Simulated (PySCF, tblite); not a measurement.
Compound: C3H10N2Si2.
Z-matrix (Å and degrees, GFN2-xTB geometry), rows numbered from 1:
```
C 
C   1  1.3249
C   2  1.4972  1  121.76
Si  2  1.8825  1  121.70  3  -179.86
N   4  1.7440  2  114.59  1  -129.56
Si  5  1.7380  4   96.94  2  -116.54
N   6  1.7369  5   83.15  4     3.02
H   1  1.0808  2  122.49  3    -0.27
H   1  1.0774  2  121.66  3   179.67
H   3  1.0889  2  111.71  1     4.88
H   3  1.0891  2  109.55  1  -116.07
H   3  1.0885  2  109.82  1   126.42
H   4  1.4634  2  113.10  1     4.11
H   5  1.0021  4  131.44  2    72.02
H   6  1.4604  5  114.55  4  -110.78
H   6  1.4611  5  113.53  4   116.28
H   7  1.0020  4  131.35  2   -69.54
```

Method used: CAM-B3LYP/def2-SVPD in PySCF (dipole) on a GFN2-xTB geometry, gas phase.

Masses are those of the commonest isotopes; rigid-rotor values at the optimised geometry. The values belong to one conformer with, in the numbering `[CH2:1]=[C:2]([CH3:3])[SiH:4]1[NH:5][SiH2:6][NH:7]1`, C1–C2–Si4–N5 -130°.

**Question.** Give the principal moments of inertia and the rotational constants in MHz.

**Answer.** Ia = 127.82, Ib = 447.05, Ic = 478.84 u·Å²; 505379 MHz·u·Å²/I gives A = 3954, B = 1130, C = 1055 MHz.

**Question.** Classify the top.

**Answer.** A near-prolate asymmetric top. Ray's parameter κ = (2B − A − C)/(A − C) = -0.948; −1 is the prolate and +1 the oblate limit.

**Question.** What does the inertial defect say?

**Answer.** Not planar: Δ = Ic − Ia − Ib = -96.03 u·Å². For a rigid frame Δ = −2 Σ m c², so Σ m c² = 48.01 u·Å² lies off the ab plane: 10.90 from hydrogen and 37.11 from heavier atoms. The atom farthest from that plane is 2.16 Å away.

**Question.** Give the other two planar moments, Paa and Pbb, and the rms extents of the mass along the axes.

**Answer.** Paa = Σ m a² = (Ib + Ic − Ia)/2 = 399.03 and Pbb = Σ m b² = (Ia + Ic − Ib)/2 = 79.81 u·Å². With the mass M = 130.04 u, the rms extents √(P/M) along a, b and c are 1.75, 0.78, 0.61 Å.

**Question.** Give the coordinates in the principal-axis frame, origin at the centre of mass.

**Answer.** The sense of each axis is arbitrary; atoms in the order of the calculation.
```tsv
atom	mass (u)	a (Å)	b (Å)	c (Å)
C1	12.000	-2.976	0.541	-0.016
C2	12.000	-1.825	-0.116	-0.011
C3	12.000	-1.770	-1.611	-0.073
Si4	27.977	-0.173	0.783	0.078
N5	14.003	0.983	0.299	-1.133
Si6	27.977	2.173	-0.345	-0.042
N7	14.003	0.985	0.055	1.160
H8	1.008	-3.931	0.038	-0.069
H9	1.008	-3.013	1.616	0.034
H10	1.008	-2.760	-2.045	-0.206
H11	1.008	-1.332	-1.998	0.846
H12	1.008	-1.126	-1.923	-0.893
H13	1.008	-0.316	2.231	0.236
H14	1.008	1.020	0.467	-2.121
H15	1.008	3.405	0.436	0.042
H16	1.008	2.397	-1.780	-0.203
H17	1.008	1.006	-0.013	2.159
```

**Question.** List the rotational levels J(Ka,Kc) to J = 2 (MHz).

**Answer.** Above 0(0,0):
J = 1: 1(0,1) 2186, 1(1,1) 5009, 1(1,0) 5084
J = 2: 2(0,2) 6556, 2(1,2) 9306, 2(1,1) 9531, 2(2,1) 18001, 2(2,0) 18003

**Question.** Predict some low-J microwave lines.

**Answer.** The dipole components are |μa| = 0.19 D, |μb| = 0.24 D, |μc| = 0.01 D. The squared components, which scale the intensities, stand as 0.67 : 1.00 : 0.00 (a : b : c). Some lines, for components of 0.1 D or more:

```tsv
type	branch	J(Ka,Kc)	MHz	lower level (cm⁻¹)
a	Q	3(1,2) ← 3(1,3)	450	0.525
b	R	4(1,3) ← 3(2,2)	532	0.819
a	R	1(0,1) ← 0(0,0)	2186	0.000
b	Q	1(1,0) ← 1(0,1)	2898	0.073
b	Q	2(1,1) ← 2(0,2)	2975	0.219
b	Q	3(1,2) ← 3(0,3)	3092	0.437
b	R	3(0,3) ← 2(1,2)	3802	0.310
a	R	2(1,2) ← 1(1,1)	4297	0.167
a	R	2(1,1) ← 1(1,0)	4447	0.170
b	R	4(0,4) ← 3(1,3)	6087	0.525
a	R	3(1,3) ← 2(1,2)	6444	0.310
b	Q	4(2,2) ← 4(1,3)	8232	0.837
b	Q	2(2,1) ← 2(1,2)	8695	0.310
a	R	4(0,4) ← 3(0,3)	8729	0.437
a	R	4(2,3) ← 3(2,2)	8742	0.819
a	R	4(3,2) ← 3(3,1)	8747	1.296
a	R	4(2,2) ← 3(2,1)	8757	0.819
b	Q	3(2,2) ← 3(1,3)	8809	0.525
b	R	2(2,0) ← 1(1,1)	12993	0.167
b	Q	4(3,1) ← 4(2,2)	14287	1.112
b	Q	3(3,0) ← 3(2,1)	14298	0.819
b	Q	3(3,1) ← 3(2,2)	14305	0.819
b	R	4(2,3) ← 3(1,2)	17101	0.540
b	R	3(3,0) ← 2(2,1)	20863	0.600
b	R	4(4,1) ← 3(3,0)	28770	1.296
b	R	4(4,0) ← 3(3,1)	28770	1.296
```

Its GFN2-xTB frequencies are all real (lowest 34 cm⁻¹). Constants of a rigid frame at the computed geometry: no zero-point averaging, no centrifugal distortion. A rigid rotor knows nothing of internal rotation, which can split or shift real lines. Quadrupole hyperfine structure (14N) is left out.

Wall times with 17 atoms in the input: TDDFT CAM-B3LYP/def2-SVPD in PySCF, 63 s, on one thread of Intel Xeon. Time covers all that its run computed. The hosts were shared with other jobs.
